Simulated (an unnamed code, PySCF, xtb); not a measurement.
Energy difference 2 R1 → P1, each structure at its B3LYP-D3(BJ)/def2-TZVP stationary point, reached from a drawn start (curvature not checked).
R1, N2 (SMILES N#N) (charge 0, multiplicity 1, Z-matrix in Å and degrees):
```
N
N 1 1.0909
```
P1, N4 (SMILES N#N.N#N) (charge 0, multiplicity 1, Z-matrix in Å and degrees):
```
N
N 1 1.0909
N 1 3.6076 2 171.30
N 3 1.0908 1 81.30 2 180.00
```

```csv
level,reaction energy (kJ/mol),"minus CCSD(T)/CBS(aug-cc-pVTZ, aug-cc-pVQZ)"
GFN1-xTB,-0.9,0.4
HF/aug-cc-pVTZ,0.5,1.8
HF/aug-cc-pVQZ,0.6,1.9
PBE/def2-TZVPPD,-0.7,0.6
BLYP/def2-TZVPPD,1.1,2.4
BLYP-D3(BJ)/def2-TZVPPD,-1.0,0.3
B97M-V/def2-TZVPPD,-1.3,0.0
B3LYP-D4/def2-TZVPPD,-1.0,0.3
PBE0/def2-TZVPPD,-0.5,0.8
PBE0-D4/def2-TZVPPD,-1.5,-0.2
wB97M-V/def2-TZVPPD,-1.2,0.1
CCSD/aug-cc-pVDZ,-1.7,-0.4
CCSD/aug-cc-pVTZ,-1.5,-0.2
"CCSD(T)/CBS(aug-cc-pVTZ, aug-cc-pVQZ)",-1.3,0.0
```

 The comparison column counts from a level with limits of its own.

P less R. No zero-point or thermal terms. One arrangement of each flexible species, with no search for the lowest. No counterpoise correction.

Correlated levels freeze the cores. CBS(a, b) extrapolates the correlation energy as X⁻³ and adds the Hartree–Fock energy of set b.

Codes used: unnamed code (Gaussian orbitals); PySCF for the D3/D4 terms; xtb for the GFN methods. No computed number here is a measurement.

The unnamed code is an electronic-structure program.
